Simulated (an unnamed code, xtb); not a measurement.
One start relaxed at several levels (xtb for GFN2-xTB, else the unnamed code in def2-TZVP; the unnamed code runs restricted): C3H6Ge2, drawn as C1=[CH][GeH2][Ge][CH2]1.

```xyz
11

C      0.5963     0.9852    -1.0683
Ge     1.5942    -0.6852    -0.9572
Ge     0.2260    -1.5850     0.7155
C     -0.8587    -0.0113     0.7332
C     -0.5667     1.0062    -0.0959
H      0.2108     1.1057    -2.1017
H      1.2799     1.8284    -0.8385
H      0.9839    -1.7712     2.0545
H     -0.5683    -2.8203     0.2206
H     -1.7039     0.0555     1.4103
H     -1.1936     1.8919    -0.0722
```
Charge 0, spin multiplicity 1.

Bonds are judged by distance (1.2 times the sum of covalent radii, 1.32 for bridging hydrogen, 1.5 where pieces are held stiffly; atoms across a flat four-ring of two O, N, S or halogen bridges, and doubly bridged s-block atoms, are not joined).

```csv
level,first stationary point,lowering from it (kcal/mol),final structure,point group,C–C bonds (Å),C–Ge bonds (Å),Ge–Ge bonds (Å),lowest mode (cm⁻¹),"rough cost (core-s, shared machine)"
GFN2-xTB,minimum,0.0,same bonds,Cs,1.324 to 1.501,1.960 to 2.035,2.491,60,-
PBE,minimum,0.0,same bonds,Cs,1.342 to 1.507,1.962 to 2.037,2.515,60,500
PBE0,minimum,0.0,same bonds,Cs,1.332 to 1.501,1.948 to 2.016,2.496,61,800
```
